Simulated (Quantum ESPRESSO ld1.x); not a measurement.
The run below uses ld1.x (Quantum ESPRESSO 7.5).

```
 &input
    zed=97.0,
    iswitch=1,
    rel=1,
    dft='RPBE',
    config='[Rn] 5f9 7s1 6d0 7p0',
    verbosity='high',
    prefix='ld1',
    max_out_wfc=37,
    file_charge='ld1.rho',
 /
```

Command: `OMP_NUM_THREADS=1 ld1.x < ld1.in > ld1.out`

It prints (banner and zero overlaps left out):

```
     Program LD1 v.7.5 starts

     --------------------------- All-electron run ----------------------------

     scalar relativistic calculation

     atomic number is 97.00
     dft =RPBE   lsd =0 sic =0 latt =0  beta=0.20 tr2=1.0E-14
     Exchange-correlation= RPBE
                           (   1   4  44   4   0   0   0)
     mesh =2149 r(mesh) = 100.41273 a.u. xmin = -8.00 dx = 0.00800
     1 Ry =  13.60569312 eV, c = 137.03599908

     n l     nl                  e(Ry)          e(Ha)          e(eV)
     1 0     1S 1( 2.00)   -9729.935722023   -4864.967861012-132382.5195403
     2 0     2S 1( 2.00)   -1857.370985579    -928.685492789 -25270.8196453
     2 1     2P 1( 6.00)   -1510.013184366    -755.006592183 -20544.7759982
     3 0     3S 1( 2.00)    -477.124775250    -238.562387625  -6491.6132734
     3 1     3P 1( 6.00)    -382.004185318    -191.002092659  -5197.4317171
     4 0     4S 1( 2.00)    -125.585460934     -62.792730467  -1708.6772422
     4 1     4P 1( 6.00)     -94.619680624     -47.309840312  -1287.3663380
     3 2     3D 1(10.00)    -306.773917698    -153.386958849  -4173.8717823
     5 0     5S 1( 2.00)     -28.816905412     -14.408452706   -392.0739718
     5 1     5P 1( 6.00)     -19.017892648      -9.508946324   -258.7516112
     4 2     4D 1(10.00)     -65.986158678     -32.993079339   -897.7874253
     6 0     6S 1( 2.00)      -4.480670497      -2.240335249    -60.9626278
     5 2     5D 1(10.00)      -9.394420141      -4.697210070   -127.8175975
     4 3     4F 1(14.00)     -36.481476276     -18.240738138   -496.3557709
     6 1     6P 1( 6.00)      -2.222738739      -1.111369369    -30.2419012
     5 3     5F 1( 9.00)      -0.737365253      -0.368682626    -10.0323654
     7 0     7S 1( 1.00)      -0.668163785      -0.334081892     -9.0908314
     6 2     6D 1( 0.00)      -0.472012927      -0.236006464     -6.4220630
     7 1     7P 1( 0.00)      -0.374200297      -0.187100148     -5.0912544

     final scf error:  7.4E-15 reached in  30 iterations

     Etot =  -64156.122920 Ry,  -32078.061460 Ha, -872888.520409 eV

     Ekin =   77499.500366 Ry,   38749.750183 Ha, 1054434.419169 eV
     Encl = -164256.727455 Ry,  -82128.363727 Ha,-2234826.627138 eV
     Eh   =   23642.938832 Ry,   11821.469416 Ha,  321678.570269 eV
     Exc  =   -1041.834663 Ry,    -520.917331 Ha,  -14174.882709 eV
```

Run on one thread of a shared host, so times are rough (Intel(R) Xeon(R) Processor @ 2.60GHz): 0.76 s of CPU time, 0.78 s wall, 30 iterations on 2149 mesh points.
